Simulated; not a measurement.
Calculated with an electronic-structure code (gas phase, PBE0-D4/def2-TZVP geometries, no zero-point term in ΔE). CCSD(T)/CBS adds triple-zeta CCSD(T) − MP2 to the extrapolated MP2 energy (def2 sets, frozen cores). This one scheme is used for every species. Functionals use def2-TZVPP. B3LYP here is the variant with VWN-RPA as its local correlation; programs differ in this. HSE06 is defined as in plane-wave codes. One conformer a species, not always the lowest.

`CCOC(=O)C(F)(F)F` + HCl → `O=C(Cl)C(F)(F)F` + ethanol  (substitution at a C–O bond)

| level | ΔE (kJ/mol) | difference from CCSD(T)/CBS |
| --- | --- | --- |
| LDA (SPW92) | 71.2 | 1.6 |
| revPBE-D4 | 56.9 | -12.7 |
| BLYP-D4 | 60.0 | -9.6 |
| r2SCAN-D4 | 67.5 | -2.1 |
| B97M-V | 69.4 | -0.2 |
| PBE0-D4 | 67.7 | -1.9 |
| B3LYP-D4 | 67.8 | -1.8 |
| r2SCANh-D4 | 69.7 | 0.1 |
| r2SCAN0-D4 | 72.9 | 3.3 |
| HSE06-D4 | 67.2 | -2.4 |
| BHLYP-D4 | 77.3 | 7.7 |
| CAM-B3LYP-D4 | 76.3 | 6.7 |
| ωB97X-V | 74.6 | 5.0 |
| ωB97M-V | 71.2 | 1.6 |
| B2PLYP | 68.0 | -1.6 |
| PBE-QIDH | 72.3 | 2.7 |
| PBE | 56.6 | -13.0 |
| BLYP | 55.9 | -13.7 |
| r2SCAN | 66.1 | -3.5 |
| PBE0 | 65.3 | -4.3 |
| B3LYP | 64.5 | -5.1 |
| r2SCANh | 68.3 | -1.3 |
| HSE06 | 64.9 | -4.7 |
| BHLYP | 75.1 | 5.5 |
| CAM-B3LYP | 73.8 | 4.2 |
| LC-ωPBE | 74.3 | 4.7 |
| RPA@PBE/def2-TZVPP | 72.6 | 3.0 |
| MP2/def2-SVP | 82.4 | 12.8 |
| CCSD(T)/def2-SVP | 84.5 | 14.9 |
| HF/def2-TZVPP | 84.9 | 15.3 |
| MP2/def2-TZVPP | 69.9 | 0.3 |
| SCS-MP2/def2-TZVPP | 69.7 | 0.1 |
| CCSD/def2-TZVPP | 75.2 | 5.6 |
| CCSD(T)/def2-TZVPP | 73.2 | 3.6 |
| HF/def2-QZVPP | 84.7 | 15.1 |
| MP2/def2-QZVPP | 67.8 | -1.8 |
| SCS-MP2/def2-QZVPP | 67.7 | -1.9 |
| HF/CBS(def2) | 84.6 | 15.0 |
| MP2/CBS(def2) | 66.3 | -3.3 |
| CCSD/CBS(def2) | 71.6 | 2.0 |
| CCSD(T)/CBS | 69.6 | 0 |

Problem. What do rigid-rotor, harmonic-oscillator terms from PBE0-D4/def2-TZVP frequencies (298.15 K, 1 bar) make of the CCSD(T)/CBS value? (Best estimate.)

Solution. Computed: ΔZPE = +5.9 kJ/mol, ΔH = +73.3 kJ/mol, ΔS = 25 J/(mol·K), ΔG = +65.8 kJ/mol. Modes under 50 cm⁻¹ make the entropy rough.

Largest T1 diagnostic among the species: 0.014.

From BLYP to BHLYP (50 % exact exchange), in def2-TZVPP and without D4, ΔE moves by +19.2 kJ/mol. Leaving LDA and LC-ωPBE aside and taking each functional with its dispersion term where it has one, the values spread over 20.4 kJ/mol, from revPBE-D4 to BHLYP-D4. LDA lies +14.6 kJ/mol from PBE without D4.

CCSD(T)/CBS has its own doubt, a few kJ/mol and more with outer-core shells, so smaller differences from it don't rank the levels.

Wall-clock times of runs on species here (2 to 14 atoms): CCSD(T)/def2-QZVPP single point, 0.95 s on 2 threads; CAM-B3LYP-D4/def2-TZVPP single point (4 runs), 0.25 to 4.6 s each on 2 threads, plus one NVIDIA H100 GPU for one of the runs; CCSD(T)/def2-SVP single point (4 runs), 0.1 to 10 s each on 2 threads, plus one NVIDIA H100 GPU for one of the runs; LC-wPBE/def2-TZVPP single point (2 runs), 2.2 to 3.3 s each on 2 threads, plus one NVIDIA H100 GPU for one of the runs; wB97M-V/def2-TZVPP single point (4 runs), 0.8 to 13 s each on 2 threads, plus one NVIDIA H100 GPU for one of the runs; PBE0-D4/def2-TZVP vibrational analysis (4 runs), 1.5 to 96 s each on 2 threads, plus one NVIDIA H100 GPU for 2 of the runs. The processor was AMD EPYC 7R13 (where recorded). Some hosts and some GPUs were shared with other jobs. The program was a development build.
